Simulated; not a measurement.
Db, 105 electrons, occupied as [Rn] 5f14 6d2 7s2 7p1 (not the ground configuration).

All-electron calculation, scalar-relativistic Kohn-Sham, r2SCAN, spin-polarised, spherical densities, finite nucleus; open shells are filled with parallel spins first (spin-orbit coupling, left out, can overturn this in heavy ions); meta-GGA in the generalised Kohn-Sham scheme; Fermi nuclear charge, rms radius 5.96 fm (estimated from 0.836 A^(1/3) + 0.57 fm). Program: a radial shooting solver on a logarithmic mesh with Libxc functionals.

Energy parts (eV):
total: -1073572.43
kinetic: 1351367.88
electron-nucleus: -2798774.25
Hartree: 390245.56
exchange-correlation: -16411.61

Orbitals (lengths in bohr, moments of r in powers of bohr; r(90%) holds 90 % of the orbital's charge):
[
 {"orbital": "1s down", "occ.": "1", "eigenvalue (eV)": "-161798.2", "<r>": "0.01105", "<r^2>": "0.0001756", "<r^4>": "9.321e-08", "r(90%)": "0.0208"},
 {"orbital": "1s up", "occ.": "1", "eigenvalue (eV)": "-161798.2", "<r>": "0.01105", "<r^2>": "0.0001756", "<r^4>": "9.321e-08", "r(90%)": "0.0208"},
 {"orbital": "2s up", "occ.": "1", "eigenvalue (eV)": "-31976.71", "<r>": "0.04633", "<r^2>": "0.002574", "<r^4>": "0.00001185", "r(90%)": "0.0730"},
 {"orbital": "2s down", "occ.": "1", "eigenvalue (eV)": "-31976.65", "<r>": "0.04633", "<r^2>": "0.002574", "<r^4>": "0.00001185", "r(90%)": "0.0730"},
 {"orbital": "2p up", "occ.": "3", "eigenvalue (eV)": "-25058.84", "<r>": "0.04520", "<r^2>": "0.002515", "<r^4>": "0.00001277", "r(90%)": "0.0743"},
 {"orbital": "2p down", "occ.": "3", "eigenvalue (eV)": "-25058.79", "<r>": "0.04520", "<r^2>": "0.002515", "<r^4>": "0.00001277", "r(90%)": "0.0743"},
 {"orbital": "3s down", "occ.": "1", "eigenvalue (eV)": "-8425.183", "<r>": "0.1202", "<r^2>": "0.01659", "<r^4>": "0.0004174", "r(90%)": "0.177"},
 {"orbital": "3s up", "occ.": "1", "eigenvalue (eV)": "-8425.182", "<r>": "0.1202", "<r^2>": "0.01659", "<r^4>": "0.0004174", "r(90%)": "0.177"},
 {"orbital": "3p up", "occ.": "3", "eigenvalue (eV)": "-6554.552", "<r>": "0.1278", "<r^2>": "0.01900", "<r^4>": "0.0005657", "r(90%)": "0.192"},
 {"orbital": "3p down", "occ.": "3", "eigenvalue (eV)": "-6554.552", "<r>": "0.1278", "<r^2>": "0.01900", "<r^4>": "0.0005657", "r(90%)": "0.192"},
 {"orbital": "3d up", "occ.": "5", "eigenvalue (eV)": "-5254.394", "<r>": "0.1173", "<r^2>": "0.01608", "<r^4>": "0.0004489", "r(90%)": "0.181"},
 {"orbital": "3d down", "occ.": "5", "eigenvalue (eV)": "-5254.369", "<r>": "0.1173", "<r^2>": "0.01608", "<r^4>": "0.0004489", "r(90%)": "0.181"},
 {"orbital": "4s up", "occ.": "1", "eigenvalue (eV)": "-2321.904", "<r>": "0.2571", "<r^2>": "0.07460", "<r^4>": "0.007924", "r(90%)": "0.367"},
 {"orbital": "4s down", "occ.": "1", "eigenvalue (eV)": "-2321.871", "<r>": "0.2571", "<r^2>": "0.07460", "<r^4>": "0.007924", "r(90%)": "0.367"},
 {"orbital": "4p up", "occ.": "3", "eigenvalue (eV)": "-1713.296", "<r>": "0.2832", "<r^2>": "0.09102", "<r^4>": "0.01199", "r(90%)": "0.408"},
 {"orbital": "4p down", "occ.": "3", "eigenvalue (eV)": "-1713.273", "<r>": "0.2832", "<r^2>": "0.09102", "<r^4>": "0.01199", "r(90%)": "0.408"},
 {"orbital": "4d up", "occ.": "5", "eigenvalue (eV)": "-1215.377", "<r>": "0.2925", "<r^2>": "0.09830", "<r^4>": "0.01467", "r(90%)": "0.431"},
 {"orbital": "4d down", "occ.": "5", "eigenvalue (eV)": "-1215.344", "<r>": "0.2925", "<r^2>": "0.09830", "<r^4>": "0.01467", "r(90%)": "0.431"},
 {"orbital": "4f up", "occ.": "7", "eigenvalue (eV)": "-729.2423", "<r>": "0.2806", "<r^2>": "0.09110", "<r^4>": "0.01417", "r(90%)": "0.428"},
 {"orbital": "4f down", "occ.": "7", "eigenvalue (eV)": "-729.2099", "<r>": "0.2806", "<r^2>": "0.09109", "<r^4>": "0.01417", "r(90%)": "0.428"},
 {"orbital": "5s up", "occ.": "1", "eigenvalue (eV)": "-559.8699", "<r>": "0.5173", "<r^2>": "0.2990", "<r^4>": "0.1243", "r(90%)": "0.728"},
 {"orbital": "5s down", "occ.": "1", "eigenvalue (eV)": "-559.7620", "<r>": "0.5173", "<r^2>": "0.2991", "<r^4>": "0.1244", "r(90%)": "0.728"},
 {"orbital": "5p up", "occ.": "3", "eigenvalue (eV)": "-363.0924", "<r>": "0.5904", "<r^2>": "0.3910", "<r^4>": "0.2164", "r(90%)": "0.837"},
 {"orbital": "5p down", "occ.": "3", "eigenvalue (eV)": "-363.0156", "<r>": "0.5905", "<r^2>": "0.3911", "<r^4>": "0.2165", "r(90%)": "0.837"},
 {"orbital": "5d up", "occ.": "5", "eigenvalue (eV)": "-187.8509", "<r>": "0.6752", "<r^2>": "0.5172", "<r^4>": "0.3989", "r(90%)": "0.977"},
 {"orbital": "5d down", "occ.": "5", "eigenvalue (eV)": "-187.7951", "<r>": "0.6751", "<r^2>": "0.5170", "<r^4>": "0.3982", "r(90%)": "0.977"},
 {"orbital": "6s up", "occ.": "1", "eigenvalue (eV)": "-88.7034", "<r>": "1.115", "<r^2>": "1.390", "<r^4>": "2.771", "r(90%)": "1.58"},
 {"orbital": "6s down", "occ.": "1", "eigenvalue (eV)": "-88.2566", "<r>": "1.110", "<r^2>": "1.377", "<r^4>": "2.709", "r(90%)": "1.57"},
 {"orbital": "6p up", "occ.": "3", "eigenvalue (eV)": "-41.3604", "<r>": "1.413", "<r^2>": "2.247", "<r^4>": "7.610", "r(90%)": "2.04"},
 {"orbital": "6p down", "occ.": "3", "eigenvalue (eV)": "-40.2835", "<r>": "1.400", "<r^2>": "2.207", "<r^4>": "7.331", "r(90%)": "2.02"},
 {"orbital": "5f up", "occ.": "7", "eigenvalue (eV)": "-27.1746", "<r>": "0.8989", "<r^2>": "0.9661", "<r^4>": "1.809", "r(90%)": "1.40"},
 {"orbital": "5f down", "occ.": "7", "eigenvalue (eV)": "-26.9319", "<r>": "0.8932", "<r^2>": "0.9510", "<r^4>": "1.726", "r(90%)": "1.39"},
 {"orbital": "7s up", "occ.": "1", "eigenvalue (eV)": "-8.7990", "<r>": "3.018", "<r^2>": "10.30", "<r^4>": "164.4", "r(90%)": "4.42"},
 {"orbital": "7s down", "occ.": "1", "eigenvalue (eV)": "-7.2132", "<r>": "3.064", "<r^2>": "10.62", "<r^4>": "175.2", "r(90%)": "4.49"},
 {"orbital": "6d up", "occ.": "2", "eigenvalue (eV)": "-5.6784", "<r>": "2.361", "<r^2>": "6.640", "<r^4>": "85.38", "r(90%)": "3.71"},
 {"orbital": "6d down", "occ.": "0", "eigenvalue (eV)": "-3.9459", "<r>": "2.357", "<r^2>": "6.637", "<r^4>": "85.68", "r(90%)": "3.72"},
 {"orbital": "7p up", "occ.": "1", "eigenvalue (eV)": "-2.4631", "<r>": "4.514", "<r^2>": "23.34", "<r^4>": "898.3", "r(90%)": "6.75"},
 {"orbital": "7p down", "occ.": "0", "eigenvalue (eV)": "-0.9053", "<r>": "4.278", "<r^2>": "20.76", "<r^4>": "699.9", "r(90%)": "6.25"}
]

The highest occupied level is 7p up at -2.463 eV. The configuration is held as typed, so some empty levels lie below it. The spin density at the nucleus is -20.68 e/bohr^3 (1s -0.25, 2s -3.28, 3s 2.35, 4s 3.59, 5s 1.56, 6s -68.11, 7s 43.45). The density falls to 0.001 e/bohr^3 at r = 5.17 bohr. Summed over all electrons, <r^2> = 98.49 bohr^2, which gives a Langevin (diamagnetic) susceptibility term of -78 x 10^-6 cm^3/mol. The electron density at the nucleus is 2.136e+07 e/bohr^3 (large components only).

Time and hardware: the run behind this took 0.46 s of wall time on one thread (processor not recorded).
